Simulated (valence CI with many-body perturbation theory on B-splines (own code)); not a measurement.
# Level structure of Mc XLIII

Calculated by relativistic CI+MBPT: five valence electrons over a frozen Dirac-Fock core [Xe] 4f14, a basis of 7 s, 7 p, 8 d, 6 f, 4 g, 1 h functions for each j, with the one-electron correlation potential Σ1, the two-electron term Σ2, the three-electron term Σ3, Breit, model QED; selected CI, second order for the rest (own B-spline code, finite nucleus).

No measured spectrum was set against this ion. As an estimate, large intervals hold to a few tenths of a per cent, small ones and those within an open d or f shell to about a per cent. The list stops below the first excitations out of the core. Only levels of the ground parity were solved; by the run's estimate the other parity begins above the list, which can be wrong where configurations are misplaced. The start configuration was taken from a lighter ion of the sequence.

Levels 1 to 28 of 28, with energies above the lowest level, (5d3/2^4 5d5/2) J=5/2. "Leading %" is the weight of the configuration and term that name the level; weights of strongly mixed levels are sums over their largest components and can fall short. In the jj column 3d3/2^4 stands for four electrons in 3d with j = 3/2. Lifetimes count E1, E2, E3, M1 and M2 decay at the calculated energies, and are blank where another channel may lead or the interval is too uncertain; long ones can be off by a factor of two.

| No. | Configuration | Term | J | E (cm⁻¹) | Leading % | Leading jj | Lifetime |
| --- | --- | --- | --- | --- | --- | --- | --- |
| 1 | 5d5 | 2D | 5/2 | 0 | 28 | 5d3/2^4 5d5/2 (99 %) |  |
| 2 | 5d5 | 6S | 5/2 | 337990 | 30 | 5d3/2^3 5d5/2^2 (98 %) | 885 ns |
| 3 | 5d5 | 4G | 7/2 | 368980 | 29 | 5d3/2^3 5d5/2^2 (100 %) | 1.97 μs |
| 4 | 5d5 | 4D | 3/2 | 373520 | 38 | 5d3/2^3 5d5/2^2 (99 %) | 977 ns |
| 5 | 5d5 | 2H | 11/2 | 377030 | 47 | 5d3/2^3 5d5/2^2 (99 %) |  |
| 6 | 5d5 | 2G | 9/2 | 389470 | 37 | 5d3/2^3 5d5/2^2 (99 %) | 493 μs |
| 7 | 5d5 | 2D | 5/2 | 399230 | 41 | 5d3/2^3 5d5/2^2 (99 %) | 48.2 μs |
| 8 | 5d5 | 2F | 7/2 | 410070 | 40 | 5d3/2^3 5d5/2^2 (99 %) | 58.5 μs |
| 9 | 5d5 | 2S | 1/2 | 411200 | 37 | 5d3/2^3 5d5/2^2 (98 %) | 160 μs |
| 10 | 5d5 | 2D | 3/2 | 460310 | 66 | 5d3/2^3 5d5/2^2 (98 %) | 14.2 μs |
| 11 | 5d5 | 6S | 5/2 | 703280 | 40 | 5d3/2^2 5d5/2^3 (98 %) | 477 ns |
| 12 | 5d5 | 4D | 7/2 | 728810 | 52 | 5d3/2^2 5d5/2^3 (100 %) | 809 ns |
| 13 | 5d5 | 4G | 11/2 | 733980 | 51 | 5d3/2^2 5d5/2^3 (100 %) | 1.21 μs |
| 14 | 5d5 | 4G | 9/2 | 737280 | 65 | 5d3/2^2 5d5/2^3 (99 %) | 1.21 μs |
| 15 | 5d5 | 4D | 1/2 | 746700 | 79 | 5d3/2^2 5d5/2^3 (99 %) | 646 ns |
| 16 | 5d5 | 2I | 13/2 | 751330 | 100 | 5d3/2^2 5d5/2^3 (100 %) | 6.08 μs |
| 17 | 5d5 | 4P | 3/2 | 753410 | 54 | 5d3/2^2 5d5/2^3 (99 %) | 514 ns |
| 18 | 5d5 | 2F | 5/2 | 755190 | 42 | 5d3/2^2 5d5/2^3 (99 %) | 884 ns |
| 19 | 5d5 | 2H | 9/2 | 773040 | 52 | 5d3/2^2 5d5/2^3 (100 %) | 816 ns |
| 20 | 5d5 | 2G | 7/2 | 777880 | 61 | 5d3/2^2 5d5/2^3 (100 %) | 2.49 μs |
| 21 | 5d5 | 4F | 5/2 | 780860 | 66 | 5d3/2^2 5d5/2^3 (99 %) | 738 ns |
| 22 | 5d5 | 2D | 3/2 | 781050 | 81 | 5d3/2^2 5d5/2^3 (98 %) | 1.90 μs |
| 23 | 5d5 | 4P | 1/2 | 797930 | 51 | 5d3/2^2 5d5/2^3 (96 %) | 1.08 μs |
| 24 | 5d5 | 2G | 7/2 | 801460 | 49 | 5d3/2^2 5d5/2^3 (99 %) | 1.55 μs |
| 25 | 5d5 | 2G | 9/2 | 824170 | 81 | 5d3/2^2 5d5/2^3 (99 %) | 2.87 μs |
| 26 | 5d5 | 2P | 3/2 | 859050 | 74 | 5d3/2^2 5d5/2^3 (99 %) | 2.69 μs |
| 27 | 5d5 | 2D | 5/2 | 873310 | 82 | 5d3/2^2 5d5/2^3 (98 %) | 1.78 μs |
| 28 | 5d5 | 4P | 5/2 | 1101500 | 33 | 5d3/2 5d5/2^4 (99 %) | 335 ns |

The ionisation energy to 5d4 3P_0 of the next ion comes out as 1587.8 eV. All 28 levels together are meant to be complete up to 1125500 cm⁻¹.

The run behind this took 4.8 min of wall time on one thread of AMD EPYC 7B13 (Zen 3). The host was shared with other jobs, which can slow a run.
